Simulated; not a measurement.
Reaction (redistribution): `[CH3][AlH][O][SiH2]O` + `BN(C)C` → `CN(C)[SiH2]O` + `B[O][AlH][CH3]`

Computed with an electronic-structure code on PBE0-D4/def2-TZVP structures; ΔE is electronic, products minus reactants. CBS: MP2 limit from def2 TZ/QZ plus the TZ coupled-cluster correction, frozen cores. Functionals use def2-TZVPP. B3LYP here is the variant with VWN-RPA as its local correlation; programs differ in this. Each species was taken in one conformer, which may not be the lowest.

`[CH3][AlH][O][SiH2]O`:

Cartesian coordinates in Å:
```
C -2.602 0.047 -0.297
Al -0.955 0.632 0.546
O 0.501 -0.132 0.158
Si 1.977 -0.651 -0.243
O 3.113 0.533 -0.154
H -2.422 -0.589 -1.166
H -3.213 -0.525 0.410
H -3.212 0.899 -0.613
H -0.880 1.787 1.627
H 2.003 -1.083 -1.659
H 2.331 -1.768 0.675
H 3.360 0.849 0.716
```

`BN(C)C`:

```xyz
12

B     0.916    0.909    0.912
N     0.113    0.112    0.113
C    -1.191   -0.362    0.516
C     0.494   -0.330   -1.209
H     1.984    1.256    0.496
H     0.520    1.228    1.996
H    -1.965   -0.011   -0.177
H    -1.424    0.001    1.515
H    -1.224   -1.457    0.520
H    -0.222    0.023   -1.961
H     1.481    0.055   -1.458
H     0.518   -1.425   -1.263
```

`CN(C)[SiH2]O`:

Cartesian coordinates in Å:
```
C 0.986 0.349 -1.200
N 0.320 -0.133 -0.014
C 0.967 0.255 1.214
Si -1.245 -0.812 -0.080
O -2.509 0.222 -0.330
H 1.006 1.446 -1.249
H 2.025 -0.004 -1.233
H 0.481 -0.016 -2.097
H 0.441 -0.168 2.073
H 1.001 1.347 1.340
H 2.002 -0.110 1.243
H -1.425 -1.511 1.221
H -1.322 -1.704 -1.258
H -2.727 0.838 0.371
```

`B[O][AlH][CH3]`:

Cartesian coordinates in Å:
```
B -0.745 -2.153 -0.813
O -0.328 -0.893 -0.712
Al 0.202 0.707 -0.584
C 0.532 1.450 1.177
H 0.063 -3.043 -0.907
H -1.926 -2.393 -0.808
H 0.388 1.477 -1.951
H 0.317 0.738 1.977
H -0.079 2.343 1.344
H 1.576 1.766 1.277
```

```tsv
species	B3LYP energy (Eh)
`[CH3][AlH][O][SiH2]O`	-725.00270
`BN(C)C`	-160.72379
`CN(C)[SiH2]O`	-501.28492
`B[O][AlH][CH3]`	-384.40905
```

Problem. Work out ΔE.

Solution. ΔE = (-501.28492) + (-384.40905) − (-725.00270) − (-160.72379) = 0.03252 Eh = +0.88 eV. CCSD(T)/CBS gives +0.91 eV.

Largest T1 diagnostic among the species: 0.013.

At CCSD(T), def2-SVP lies −0.09 eV from the extrapolated value and def2-TZVPP +0.00 eV. Leaving LDA and LC-ωPBE aside and taking each functional with its dispersion term where it has one, the values, not all of them listed here, spread over 0.08 eV, from revPBE-D4 to B2PLYP.

Wall-clock times of runs on species here (10 to 14 atoms): revPBE-D4/def2-TZVPP single point (4 runs), 1.9 to 4.9 s each; LC-wPBE/def2-TZVPP single point (3 runs), 2.5 to 3.2 s each; PBE0-D4/def2-TZVPP single point (4 runs), 2.8 to 6 s each; CCSD(T)/def2-SVP single point (4 runs), 3.1 to 8.5 s each; PBE0-D4/def2-TZVP vibrational analysis (4 runs), 2.2 to 5 min each; CCSD(T)/def2-TZVPP single point (4 runs), 82 s to 3.9 min each. They ran on 2 to 4 threads of various AMD EPYC and Arm Neoverse processors (where recorded). Some hosts were shared with other jobs. The program was a development build.
